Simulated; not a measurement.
def2 core potentials replace the inner electrons of In.

Cartesian coordinates (Å):
```xyz
34

P     -2.2025     0.6453     0.6316
In    -0.8816    -0.8609     2.2141
In    -0.8653     2.2131    -0.8767
P      0.6251    -2.2000     0.6461
P      0.6392     0.6306    -2.1997
In     2.2057    -0.8792    -0.8624
In    -3.9565    -0.8123    -0.8012
P     -2.1156    -2.1138    -2.1129
In    -0.7988    -3.9558    -0.8182
In    -0.8117    -0.8071    -3.9555
P      0.8062     0.7806     3.5381
P      0.7809     3.5375     0.8063
In     2.4627     2.4609     2.4614
P      3.5353     0.8054     0.7779
H     -2.9400     1.5191     1.4972
H     -1.7090    -1.6739     3.5067
H     -1.6802     3.5058    -1.7023
H      1.4927    -2.9356     1.5196
H      1.5147     1.4962    -2.9353
H      3.4960    -1.7078    -1.6781
H     -4.7314     0.3635    -1.8279
H     -4.7046    -1.8386     0.3926
H     -2.9461    -2.9431    -2.9417
H      0.4018    -4.6896    -1.8471
H     -1.8219    -4.7446     0.3514
H      0.3695    -1.8353    -4.7203
H     -1.8359     0.3821    -4.7136
H      0.0868     1.5303     4.5253
H      1.5933     0.0110     4.4559
H      0.0149     4.4589     1.5926
H      1.5314     4.5212     0.0829
H      3.4636     3.4600     3.4608
H      4.5241     0.0847     1.5242
H      4.4514     1.5931     0.0068
```
Charge 0, spin multiplicity 1.

Question: Predict the HOMO–LUMO gap, LUMO and HOMO from PBE0-D3(BJ)/def2-SVP // PBE-D3(BJ)/def2-SVP.

Answer: 
The HOMO–LUMO gap is 5.18 eV, the LUMO is -1.44 eV and the HOMO comes out as -6.62 eV.
